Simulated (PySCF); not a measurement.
# Multinuclear NMR of C$_{7}$H$_{5}$NO$_{2}$

Mapped SMILES: `[CH2:1]=[N:2][C:3]1=[CH:4][C:5](=[O:6])[C:7](=[O:8])[CH:9]=[CH:10]1` (H(Xn): hydrogen on atom n). Ha(C1) is cis to C3; Hb(C1) is trans to C3.

[PySCF 2.14: GIAO PBE0/pcSseg-1 shieldings; GFN2-xTB geometry; isolated molecule; relativity neglected; single conformer]

(1) Where does 15N resonate?

(2) Where does 17O resonate?

## Answers

(1) 
```csv
atoms,environment,σ (ppm),δ (ppm)
N2,imine nitrogen,-137.6,-21.3
```

Shieldings were converted by a linear fit to measured shifts: 15N (scatter 6.3 ppm rms vs CH3NO2, solution or neat liquid). Occasional misses reach two or three times the rms, and more in compound classes unlike the fitted ones.

On a 300 MHz spectrometer 15N resonates near 30.4 MHz, so 1 ppm is 30.4 Hz.

(2) 
```
atoms    environment  σ (ppm)  δ (ppm)
   O8  ketone oxygen   -436.2    664.0
   O6  ketone oxygen   -403.8    634.5
```

Shieldings were converted by a linear fit to measured shifts: 17O: δ = 266.70 − 0.911σ (rms 10.7 ppm, 155 shifts, 12.2 ppm with the 3 outliers that the fit left out vs liquid water, solution or neat liquid). A few per cent of atoms miss by over 2 rms, more outside the fitted compound classes.

On a 500 MHz spectrometer 17O resonates near 67.8 MHz, so 1 ppm is 67.8 Hz.

Timing: the PBE0/pcSseg-1 NMR shielding run behind this (15 atoms in its input) took 30 s of wall time on one thread (processor not recorded).
